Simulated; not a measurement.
C₄H₅ (SMILES C=C1[CH]C1), doublet, at a GFN2-xTB geometry; CAM-B3LYP/def2-SVP.

Starting point, a job that works:

Input for the program:
Input:
```yaml
crystal:
  periodic: [false, false, false]
  atoms:
    - {symbol: C, position_ang: [-0.00487805, -0.07714410, 0.26394931]}
    - {symbol: C, position_ang: [0.19855614, -0.71836459, -0.91636831]}
    - {symbol: C, position_ang: [-0.06383047, 0.73604089, -0.99191477]}
    - {symbol: C, position_ang: [-0.10307189, -0.06938417, 1.60220965]}
    - {symbol: H, position_ang: [0.40079764, -1.59828163, -1.47223199]}
    - {symbol: H, position_ang: [0.74883323, 1.41662743, -1.23105220]}
    - {symbol: H, position_ang: [-1.02322444, 1.09027825, -1.35918325]}
    - {symbol: H, position_ang: [0.02216024, -0.97349051, 2.17299880]}
    - {symbol: H, position_ang: [-0.30922107, 0.83797828, 2.14221335]}
basis:
  gaussian:
    orbitals: def2-SVP
hamiltonian:
  xc: cam_b3lyp
magnetization: {spin_polarized: true, initial_magnetization: 1}
```

It converges to -155.08869 Eh.

Edit:
Input:
```diff
   atoms:
-    - {symbol: C, position_ang: [-0.00487805, -0.07714410, 0.26394931]}
-    - {symbol: C, position_ang: [0.19855614, -0.71836459, -0.91636831]}
-    - {symbol: C, position_ang: [-0.06383047, 0.73604089, -0.99191477]}
-    - {symbol: C, position_ang: [-0.10307189, -0.06938417, 1.60220965]}
-    - {symbol: H, position_ang: [0.40079764, -1.59828163, -1.47223199]}
-    - {symbol: H, position_ang: [0.74883323, 1.41662743, -1.23105220]}
-    - {symbol: H, position_ang: [-1.02322444, 1.09027825, -1.35918325]}
-    - {symbol: H, position_ang: [0.02216024, -0.97349051, 2.17299880]}
-    - {symbol: H, position_ang: [-0.30922107, 0.83797828, 2.14221335]}
+    - {symbol: C, position_ang: [-0.00921818, -0.14578122, 0.49879191]}
+    - {symbol: C, position_ang: [0.37521672, -1.35751233, -1.73168514]}
+    - {symbol: C, position_ang: [-0.12062211, 1.39091570, -1.87444725]}
+    - {symbol: C, position_ang: [-0.19477764, -0.13111708, 3.02773743]}
+    - {symbol: H, position_ang: [0.75739777, -3.02031455, -2.78211525]}
+    - {symbol: H, position_ang: [1.41508972, 2.67703786, -2.32635150]}
+    - {symbol: H, position_ang: [-1.93361396, 2.06032729, -2.56848410]}
+    - {symbol: H, position_ang: [0.04187678, -1.83963045, 4.10637260]}
+    - {symbol: H, position_ang: [-0.58434313, 1.58354945, 4.04819653]}
 basis:
```

### Question
What does the program do after this edit?

### Answer
Coordinates in bohr were typed under position_ang. The run ends without an error, but with the wrong result: -153.81374 Eh against -155.08869 Eh for the correct input (800.0 kcal/mol). Signs: <S^2> 4.57 in place of 0.79.

Edit:
```diff
   xc: cam_b3lyp
-magnetization: {spin_polarized: true, initial_magnetization: 1}
+magnetization: {spin_polarized: true, initial_magnetization: 2}
```

### Question
What does the program do after this edit?

### Answer
initial_magnetization was given the multiplicity, not the unpaired electrons. The program stops before any SCF cycle: `Error: a molecule whose nuclei and cores have a total charge of 29 cannot have a net charge of 0 together with 2 unpaired electrons`.

Edit:
```diff
   atoms:
-    - {symbol: C, position_ang: [-0.00487805, -0.07714410, 0.26394931]}
+    - {symbol: C, position: [-0.00487805, -0.07714410, 0.26394931]}
```

### Question
Predict the outcome of the edited job.

### Answer
position was typed without its unit. The program stops before any SCF cycle: `Error: invalid value for 'crystal.atoms': an atom of a molecule in open space has symbol and position_ang alone`.

Edit:
```diff
 crystal:
-  periodic: [false, false, false]
   atoms:
```

### Question
What happens when this is run?

### Answer
periodic was left out. The program stops before any SCF cycle: `Error: YAML parse error: error: line 2 column 3: crystal: missing field 'lattice' (a structure is typed as 'lattice' and 'atoms', a molecule's as 'atoms' in Å alone, or read from a run's directory, 'checkpoint')`.
